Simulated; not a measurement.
A set of 12 reactions (redistribution), with CCSD(T)/CBS values in kJ/mol:

```csv
reaction,ΔE
`BOCC` + `FB(S)O[SiH3]` → `BOB(F)S` + `CCO[SiH3]`,36.6
`C[SiH2]S[SiH2]Cl` + `O[SiH](F)S` → `C[SiH2][SiH](O)F` + `SS[SiH2]Cl`,187.1
`F[Si](F)(F)[Si](F)(F)F` + `C[O][AlH2]` → `CO[Si](F)(F)F` + `F[Si](F)(F)[AlH2]`,-3.6
`[SH][Mg][SH]` + `BSCO` → `[OH][Mg][SH]` + `BSCS`,-19.3
`[CH3][GeH]([F])[F]` + `[ZnH][Br]` → `[CH3][Ge]([F])([F])[Br]` + `[ZnH2]`,82.4
`[CH3][Ge]([OH])([OH])[F]` + `C[CH](C)[AlH][OH]` → `[CH3][GeH]([OH])[F]` + `C[CH](C)[Al]([OH])[OH]`,-88.8
`[Cl][Al]([Br])[Br]` + `[OH][K]` → `[OH][Al]([Br])[Br]` + `[Cl][K]`,-127.8
`C[SiH2][GaH][Cl]` + `[BH2][SnH]([CH3])[SiH3]` → `[BH2][GaH][SiH2]C` + `[CH3][SnH]([SiH3])[Cl]`,32.1
`O[SiH2]S[SiH](O)O` + `C[O][GeH2][OH]` → `[OH][GeH2][O][SiH](O)O` + `CS[SiH2]O`,-114.5
`[OH][GeH2][CH2][SiH](O)F` + `O[SiH](F)N[SiH3]` → `[OH][GeH2][NH][SiH3]` + `O[Si@H](F)C[Si@H](O)F`,46.2
`[CH3][GeH]([CH3])[CH3]` + `NB(Br)Br` → `[CH3][Ge]([CH3])([CH3])[Br]` + `NBBr`,-41.4
`[SiH]Br` + `CO[Si](F)(Cl)Cl` → `CO[Si]Br` + `F[SiH](Cl)Cl`,-53.6
```

Calculated with an electronic-structure code (gas phase, PBE0-D4/def2-TZVP geometries, no zero-point term in ΔE). CBS: MP2 limit from def2 TZ/QZ plus the TZ coupled-cluster correction, frozen cores. Functionals use def2-TZVPP. B3LYP here is the variant with VWN-RPA as its local correlation; programs differ in this. def2 core potentials past Kr. For Br, Ga, Ge, K, Mg, Sn outer-core shells are correlated without core-valence functions, which leaves a few kJ/mol of doubt a bond. Scalar relativity is left out up to krypton. Each species was taken in one conformer, which may not be the lowest.

Question: Give the mean, mean absolute and largest difference (level minus CCSD(T)/CBS, kJ/mol) for: PBE-D4, B3LYP-D4, ωB97X-V, ωB97M-V, B2PLYP, r2SCAN, PBE0, B3LYP, MP2/def2-TZVPP, MP2/def2-QZVPP, SCS-MP2/def2-QZVPP, HF/CBS(def2), MP2/CBS(def2), CCSD/CBS(def2). (An estimate is asked.)

Answer: The calculation gave: 
```
             level  mean  mean absolute  largest
            PBE-D4   0.1            9.4    -21.1
          B3LYP-D4  -1.9            5.3    -14.1
           ωB97X-V  -0.5            4.2     -8.0
           ωB97M-V  -0.5            3.4     -9.2
            B2PLYP  -1.2            3.6     -7.1
            r2SCAN  -0.1            4.3     10.9
              PBE0   0.2            5.3     16.2
             B3LYP  -2.0            5.3    -15.8
    MP2/def2-TZVPP   0.6            4.9     14.3
    MP2/def2-QZVPP   0.4            4.1     13.6
SCS-MP2/def2-QZVPP  -0.4            2.8      6.4
      HF/CBS(def2)  -2.1           11.8    -37.0
     MP2/CBS(def2)   0.4            4.1     13.2
    CCSD/CBS(def2)  -0.4            1.8     -4.1
```

The largest T1 diagnostic in the set is 0.016, for `[ZnH2]` (customary mark 0.02).

CCSD(T)/CBS is a level of theory with its own doubt, and the functionals carry their triple-zeta basis error, so these figures describe this set and don't rank the functionals.

Wall times of runs on species here (2 to 15 atoms): PBE-D4/def2-TZVPP single point (48 runs), 0.76 to 16 s each on 2 to 4 threads, plus one NVIDIA H100 GPU for 6 of the runs; B3LYP-D4/def2-TZVPP single point (48 runs), 1.1 to 15 s each on 2 to 4 threads, plus one NVIDIA H100 GPU for 6 of the runs; B97M-V/def2-TZVPP single point (39 runs), 1.8 to 17 s each on 2 to 4 threads, plus one NVIDIA H100 GPU for one of the runs; CCSD(T)/def2-QZVPP single point (5 runs), 4.1 s to 2.1 min each on 2 to 4 threads, plus one NVIDIA H100 GPU for one of the runs; PBE0-D4/def2-TZVP relaxation (48 runs), 3.2 s to 2.2 min each on 2 to 4 threads, plus one NVIDIA H100 GPU for 7 of the runs; PBE0-D4/def2-TZVP vibrational analysis (38 runs), 9 s to 5 min each on 2 to 4 threads, plus one NVIDIA H100 GPU for 2 of the runs. They ran on various AMD EPYC, Arm Neoverse and Intel Xeon processors (where recorded). Some hosts and some GPUs were shared with other jobs. The program was a development build.
